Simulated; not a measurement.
Results of a calculation; reference values are marked as such.
Species: Pa2+. Configuration: [Rn] 5f2 6d1. Level of theory: Dirac Kohn-Sham, exchange-only LDA, spin-unpolarised, spherical densities, finite nucleus; open shells are shared between the two j in proportion to 2j + 1; Fermi nuclear charge, rms radius 5.6995 fm (a radial shooting solver on a logarithmic mesh with Libxc functionals).

Unscreened Slater integrals over Kohn-Sham orbitals (eV). Large and small components are both included. Empty in this configuration: 7s1/2.

integral,value
"F0(6d5/2,6d5/2)",8.4634
"F2(6d5/2,6d5/2)",4.5124
"F4(6d5/2,6d5/2)",3.0083
"F0(6d5/2,5f7/2)",10.186
"F2(6d5/2,5f7/2)",3.7088
"F4(6d5/2,5f7/2)",2.0799
"G1(6d5/2,5f7/2)",2.6860
"G3(6d5/2,5f7/2)",1.8988
"G5(6d5/2,5f7/2)",1.3991
"F0(6d5/2,6d3/2)",8.6231
"F2(6d5/2,6d3/2)",4.5890
"G2(6d5/2,6d3/2)",4.5805
"G4(6d5/2,6d3/2)",3.0542
"F0(6d5/2,5f5/2)",10.241
"F2(6d5/2,5f5/2)",3.6438
"F4(6d5/2,5f5/2)",2.0213
"G1(6d5/2,5f5/2)",2.5234
"G3(6d5/2,5f5/2)",1.8058
"G5(6d5/2,5f5/2)",1.3362
"F0(6d5/2,7s1/2)",7.3818
"G2(6d5/2,7s1/2)",2.9270
"F0(5f7/2,5f7/2)",15.763
"F2(5f7/2,5f7/2)",7.6122
"F4(5f7/2,5f7/2)",4.8806
"F6(5f7/2,5f7/2)",3.5495
"F0(5f7/2,6d3/2)",10.514
"F2(5f7/2,6d3/2)",3.9512
"G3(5f7/2,6d3/2)",2.0946
"G5(5f7/2,6d3/2)",1.5378
"F0(5f7/2,5f5/2)",15.989
"F2(5f7/2,5f5/2)",7.7311
"F4(5f7/2,5f5/2)",4.9605
"G2(5f7/2,5f5/2)",7.7239
"G4(5f7/2,5f5/2)",4.9569
"G6(5f7/2,5f5/2)",3.6065
"F0(5f7/2,7s1/2)",8.3218
"G3(5f7/2,7s1/2)",0.79587
"F0(6d3/2,6d3/2)",8.7948
"F2(6d3/2,6d3/2)",4.6841
"F0(6d3/2,5f5/2)",10.575
"F2(6d3/2,5f5/2)",3.8883
"G1(6d3/2,5f5/2)",2.8301
"G3(6d3/2,5f5/2)",1.9995
"F0(6d3/2,7s1/2)",7.4710
"G2(6d3/2,7s1/2)",2.7641
"F0(5f5/2,5f5/2)",16.224
"F2(5f5/2,5f5/2)",7.8603
"F4(5f5/2,5f5/2)",5.0484
"F0(5f5/2,7s1/2)",8.3533
"G3(5f5/2,7s1/2)",0.74842
"F0(7s1/2,7s1/2)",6.7626

Timing: the run behind this took 0.17 s on one thread (processor not recorded).
